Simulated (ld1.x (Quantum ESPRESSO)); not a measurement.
# An all-electron radial function and its pseudo partner (Po (Z = 84))

Columns: radius, all-electron u(r) and pseudo u(r) of the 6p shell (level -5.82 eV) of polonium in the configuration [Xe] 4f14 5d10 6s2 6p4; LDA (PZ), scalar-relativistic, TM scheme, ld1.x (Quantum ESPRESSO) 7.5.

```json
{"r (bohr)": "0.090", "all-electron": "-0.0884", "pseudo": "0.0043"}
{"r (bohr)": "0.180", "all-electron": "-0.0359", "pseudo": "0.0169"}
{"r (bohr)": "0.270", "all-electron": "0.1790", "pseudo": "0.0363"}
{"r (bohr)": "0.360", "all-electron": "0.1657", "pseudo": "0.0605"}
{"r (bohr)": "0.450", "all-electron": "0.0078", "pseudo": "0.0869"}
{"r (bohr)": "0.540", "all-electron": "-0.1609", "pseudo": "0.1132"}
{"r (bohr)": "0.630", "all-electron": "-0.2731", "pseudo": "0.1375"}
{"r (bohr)": "0.720", "all-electron": "-0.3137", "pseudo": "0.1592"}
{"r (bohr)": "0.810", "all-electron": "-0.2924", "pseudo": "0.1783"}
{"r (bohr)": "0.900", "all-electron": "-0.2271", "pseudo": "0.1963"}
{"r (bohr)": "0.990", "all-electron": "-0.1352", "pseudo": "0.2148"}
{"r (bohr)": "1.080", "all-electron": "-0.0308", "pseudo": "0.2362"}
{"r (bohr)": "1.170", "all-electron": "0.0762", "pseudo": "0.2626"}
{"r (bohr)": "1.260", "all-electron": "0.1789", "pseudo": "0.2960"}
{"r (bohr)": "1.350", "all-electron": "0.2735", "pseudo": "0.3373"}
{"r (bohr)": "1.440", "all-electron": "0.3576", "pseudo": "0.3861"}
{"r (bohr)": "1.530", "all-electron": "0.4305", "pseudo": "0.4399"}
{"r (bohr)": "1.620", "all-electron": "0.4922", "pseudo": "0.4939"}
{"r (bohr)": "1.710", "all-electron": "0.5429", "pseudo": "0.5430"}
{"r (bohr)": "1.800", "all-electron": "0.5836", "pseudo": "0.5836"}
{"r (bohr)": "1.890", "all-electron": "0.6152", "pseudo": "0.6152"}
{"r (bohr)": "1.980", "all-electron": "0.6387", "pseudo": "0.6387"}
{"r (bohr)": "2.070", "all-electron": "0.6549", "pseudo": "0.6549"}
{"r (bohr)": "2.160", "all-electron": "0.6649", "pseudo": "0.6649"}
{"r (bohr)": "2.250", "all-electron": "0.6695", "pseudo": "0.6695"}
{"r (bohr)": "2.340", "all-electron": "0.6694", "pseudo": "0.6694"}
```

**Question.** How many radial nodes do the two functions have?

**Answer.** The all-electron 6p function has n − l − 1 = 4 (the table is too coarse to show those close to the nucleus); the pseudo-wave has 0, since the states of the same l below it are removed with the core.

**Question.** At about which radius was the pseudo-wave matched?

**Answer.** 1.80 bohr, where the columns begin to agree (steps of 0.09 bohr).

**Question.** Is the pseudo-wave norm-conserving?

**Answer.** Yes: the TM scheme keeps the norm inside the radius equal to the all-electron one, which fixes the energy derivative of the logarithmic derivative at the level.

Timing: the calculation behind this took 1.5 s of wall time on one thread (processor not recorded).
